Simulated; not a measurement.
The numbers below are computed, except where a source is named.
Db, 105 electrons, occupied as [Rn] 5f14 6d3 7s2.

Code: a radial shooting solver on a logarithmic mesh with Libxc functionals. Model: Dirac Kohn-Sham, LB94 model potential, spin-unpolarised, spherical densities, finite nucleus; open shells fill j = l - 1/2 first; Fermi nuclear charge, rms radius 5.96 fm (estimated from 0.836 A^(1/3) + 0.57 fm).

Energy parts (hartree):
kinetic: 53276.5498
electron-nucleus: -106895.7905
Hartree: 14518.5172
(The LB94 potential has no energy functional, so no total or exchange-correlation energy is given.)

Orbitals (lengths in bohr, moments of r in powers of bohr; <r^-3> diverges for s and p1/2):
orbital  occ.  eigenvalue (hartree)  <r^-3>
1s1/2       2             -5936.994       -
2s1/2       2             -1170.736       -
2p1/2       2             -1137.716       -
2p3/2       4             -857.4778   58080
3s1/2       2             -307.9235       -
3p1/2       2             -291.9598       -
3p3/2       4             -225.2735   15290
3d3/2       4             -199.9028    2760
3d5/2       6             -187.6262    1938
4s1/2       2             -84.58487       -
4p1/2       2             -76.95378       -
4p3/2       4             -58.54102    4308
4d3/2       4             -46.44265   753.5
4d5/2       6             -43.27648   511.5
4f5/2       6             -27.37062   136.3
4f7/2       8             -26.46271   125.0
5s1/2       2             -20.34636       -
5p1/2       2             -17.07461       -
5p3/2       4             -12.02838    1161
5d3/2       4              -7.22917   177.9
5d5/2       6              -6.50112   117.4
5f5/2       6              -1.09425   19.44
5f7/2       8              -0.97070   17.26
6s1/2       2              -3.26070       -
6p1/2       2              -2.21185       -
6p3/2       4              -1.35086   181.9
6d3/2       3              -0.28123   12.31
6d5/2       0              -0.23432   7.139
7s1/2       2              -0.36588       -

The highest occupied level is 6d3/2 at -7.653 eV. Summed over all electrons, <r^2> = 80.81 bohr^2, which gives a Langevin (diamagnetic) susceptibility term of -64 x 10^-6 cm^3/mol. The electron density at the nucleus is 1.882e+07 e/bohr^3. The density falls to 0.001 e/bohr^3 at r = 4.73 bohr. For comparison, the ionisation energy in NIST's Atomic Spectra Database is 6.8 eV (theoretical). In exact Kohn-Sham theory the highest level is minus the ionisation energy, but local and semilocal functionals leave it too shallow, through self-interaction and a potential that decays too fast; potentials with the right tail come closer.

Beside tabulated values, note that spin-unpolarised runs miss the spin-polarisation part of the exchange energy of open shells.

Run time: the run behind this took 5.5 s on one thread (processor not recorded).
